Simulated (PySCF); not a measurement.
## `C[C@]1(CF)C[C@]1(F)Br`, C$_{5}$H$_{7}$BrF$_{2}$

Cartesian coordinates in Å; atom numbers follow the order of the lines, from 1:
```xyz
15

C     0.447   -0.873   -1.214
C    -0.018   -0.093   -0.006
C    -0.394   -0.964    1.176
F    -1.522   -1.689    0.878
C    -0.801    1.190   -0.207
C     0.596    1.238    0.309
F     0.789    1.580    1.606
Br    2.028    1.950   -0.763
H     0.584   -0.223   -2.074
H    -0.298   -1.626   -1.463
H     1.391   -1.373   -1.003
H    -0.624   -0.372    2.067
H     0.397   -1.688    1.401
H    -0.985    1.524   -1.217
H    -1.593    1.427    0.488
```

Theory: PySCF 2.14.0, TDDFT BHandHLYP/def2-SVPD circular dichroism and optical rotation, one conformer, gas phase. Geometry: GFN2-xTB.

The molecule is flexible and this is one conformer; a measurement averages over conformers. The calculation is non-relativistic, which matters for the atoms heavier than Zn. States above about 9.2 eV (minus the energy of the highest occupied orbital) lie near or above the ionisation threshold and depend on the basis.

Stereocentres: C2 R, C6 S.

Problem. What is the specific rotation at 633, 589.3, 546, 436, 405, 365, 355 nm?

Solution. [α] in deg dm⁻¹ (g/mL)⁻¹:
```
λ (nm)  origin-invariant length gauge  modified velocity gauge  length gauge (centre of mass)  isotropic polarisability (au)
   633                          +17.2                    +10.2                          +17.0                           79.9
 589.3                          +19.8                    +11.7                          +19.6                           80.2
   546                          +23.1                    +13.4                          +22.8                           80.5
   436                          +35.9                    +19.5                          +35.4                           81.8
   405                          +41.2                    +21.5                          +40.7                           82.3
   365                          +49.6                    +23.7                          +48.9                           83.3
   355                          +52.0                    +23.9                          +51.2                           83.7
```

Problem. And for the mirror image at 589.3 nm?

Solution. -19.8 deg dm⁻¹ (g/mL)⁻¹ (origin-invariant length gauge): the same size and the opposite sign.

Problem. What is the molar rotation [Φ] = [α]·M/100 of the geometry above at 589.3 nm?

Solution. With M = 185.01 g/mol, +36.7 deg cm² dmol⁻¹ (origin-invariant length gauge).

The first excitation lies at 6.08 eV (204 nm) with R = -2.2 × 10⁻⁴⁰ esu² cm² (velocity form).

Time and hardware: the PySCF run behind this (15 atoms in its input) took 3.3 min of wall time on one thread of Arm Neoverse N1, with a peak memory of 1.1 GiB. The host was shared with other jobs.
